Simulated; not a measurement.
# What each rung costs, and what it gives

Saddle point of CH₇InN₂, closed shell (CH₇InN₂ ([CH3][In]([NH2])[NH2]) → CH₄InN ([CH3][In][NH]) + NH₃ (still joined by a long In–N bond); bonds formed: N2–H4; bonds broken: N3–H4; bonds weakened to dative contacts: In1–N2), PBE0-D4/def2-TZVP structure:

In1  (-0.481, -0.298, -0.152)
N2  (1.527, -0.163, 0.872)
N3  (-0.050, -2.006, 0.672)
H4  (1.045, -1.335, 1.022)
C5  (-1.279, 1.379, -1.162)
H6  (1.654, 0.372, 1.722)
H7  (2.389, -0.108, 0.344)
H8  (-0.576, -2.868, 0.692)
H9  (-0.634, 1.631, -2.005)
H10  (-2.283, 1.169, -1.528)
H11  (-1.312, 2.227, -0.478)
(Å)

Barriers are electronic and count from the start structure reached by relaxing down the imaginary mode.

Basis: as named in each row; cores frozen in the correlated methods. Filled d shells of the heavier atoms are correlated. Core potentials replace the inner electrons of the atoms past krypton. The def2 sets are not built for correlating such inner shells, so the correlated values are less sure here. B3LYP uses VWN-RPA correlation. Extrapolation: Hartree–Fock as exp(−7.88 √X), correlation as X^−2.97.

Times are rough, for one single point on 8 threads of a shared host (Intel Xeon Platinum 8259CL).

The estimate by CCSD(T) at an estimated basis limit (MP2 extrapolated from triple and quadruple zeta, plus CCSD(T) − MP2 in triple zeta) is 1.868 eV.

| method | basis | time (s) | barrier (eV) | method less estimate |
| --- | --- | --- | --- | --- |
| SPW92 | def2-SVP | under 1 | 1.173 | -0.694 |
| PBE-D4 | def2-SVP | under 1 | 1.376 | -0.492 |
| PBE0-D4 | def2-SVP | under 1 | 1.667 | -0.200 |
| SPW92 | def2-TZVPP | under 1 | 1.331 | -0.536 |
| PBE-D4 | def2-TZVPP | 1 | 1.533 | -0.335 |
| BLYP-D4 | def2-TZVPP | 1 | 1.611 | -0.256 |
| B3LYP-D4 | def2-TZVPP | 2 | 1.820 | -0.048 |
| wB97M-V | def2-SVP | 2 | 1.823 | -0.045 |
| PBE0-D4 | def2-TZVPP | 2 | 1.797 | -0.071 |
| BHLYP-D4 | def2-TZVPP | 2 | 2.122 | 0.255 |
| CAM-B3LYP-D4 | def2-TZVPP | 2 | 1.946 | 0.078 |
| r2SCAN-D4 | def2-TZVPP | 2 | 1.693 | -0.174 |
| r2SCAN0-D4 | def2-TZVPP | 2 | 1.886 | 0.019 |
| RPA on PBE | def2-TZVPP | 4 | 1.814 | -0.054 |
| CCSD(T) | def2-SVP | 4 | 1.827 | -0.040 |
| PBE-QIDH | def2-TZVPP | 4 | 1.897 | 0.029 |
| wB97X-V | def2-TZVPP | 4 | 2.011 | 0.143 |
| wB97M-V | def2-TZVPP | 4 | 1.963 | 0.096 |
| B97M-V | def2-TZVPP | 4 | 1.823 | -0.045 |
| B2PLYP | def2-TZVPP | 5 | 1.814 | -0.054 |
| MP2 | def2-QZVPP | 13 | 1.759 | -0.109 |
| CCSD(T) | def2-TZVPP | 64 | 1.873 | 0.006 |

All methods are single points on the PBE0-D4 structures.

The T1 diagnostic stays at or below 0.022. The restricted Hartree–Fock reference is unstable towards an unrestricted one at one or more of these structures.

Labels in which every atom is bracketed show which atoms are joined, not bond orders.
